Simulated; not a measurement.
Polarisability of the francium ion Fr3+, [Hg] 6p4, at imaginary frequency. Calculated with a radial shooting solver on a logarithmic mesh with Libxc functionals: non-relativistic Kohn-Sham, LDA (Slater exchange, VWN5 correlation), spin-polarised, spherical densities, point nucleus; open shells are filled with parallel spins first (spin-orbit coupling, left out, can overturn this in heavy ions); relativity is left out, which matters for an element this heavy. Response by self-consistent Sternheimer equations with the Hartree and adiabatic LDA kernel.

w (hartree)  alpha1(iw) (bohr^3)
0.00266                    12.21
0.0143                     12.21
0.0360                     12.18
0.0697                     12.10
0.118                      11.90
0.186                      11.47
0.280                      10.67
0.413                      9.350
0.605                      7.515
0.892                      5.430
1.35                       3.527
2.12                       2.076
3.59                       1.064
6.94                      0.4126
17.5                     0.09953

Static values: alpha1 = 12.21 bohr^3 (1.810 angstrom^3; uncoupled 21.70). C6 = 92.65, triple-dipole C9 = 798.5 atomic units. One-pole (London) frequency 4 C6 / (3 alpha1^2) = 0.828 hartree, against 1.314 for minus the highest occupied eigenvalue. The dipole shielding factor is 0.966, as the force sum rule N/Z = 0.966 demands.

Time and hardware: the run behind this took 2 s (wall time) on one thread (processor not recorded).
